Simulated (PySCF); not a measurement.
Input for PySCF:
```python
from pyscf import gto, scf, cc

mol = gto.Mole()
mol.atom = '''
    Si    0.53392228   -0.10294441    0.69974242
    O     1.72901175    0.69332939   -0.03723887
    H     1.64976420    1.05709097   -0.92255099
    O    -0.60526763   -0.01574899   -0.49406860
    C    -1.89535238   -0.51551520   -0.50915252
    H    -2.59944965    0.30479073   -0.67462531
    H    -1.99613842   -1.23570162   -1.32614579
    H    -2.14692677   -1.01251024    0.43230314
'''
mol.basis = 'cc-pvdz'
mol.verbose = 4
mol.max_memory = 1800
mol.build()

mf = scf.RHF(mol)
mf.kernel()

mycc = cc.CCSD(mf, frozen=8)
mycc.kernel()
print('E(CCSD) = %.10f' % mycc.e_tot)
```

What does this run give for the MP2 correlation energy, T1 diagnostic, coupled-cluster correlation energy (without the perturbative part), SCF-reference HOMO energy, SCF-reference dipole moment, SCF-reference Mulliken (on the basis functions themselves) charges in atom order?


```json
{
  "MP2 correlation energy": "-0.5934 Eh",
  "T1 diagnostic": "0.015",
  "coupled-cluster correlation energy (without the perturbative part)": "-0.6277 Eh",
  "SCF-reference HOMO energy": "-9.46 eV",
  "SCF-reference dipole moment": "1.99 D",
  "SCF-reference Mulliken (on the basis functions themselves) charges in atom order": "Si1 0.64, O2 -0.49, H3 0.19, O4 -0.63, C5 0.21, H6 0.03, H7 0.03, H8 0.01"
}
```
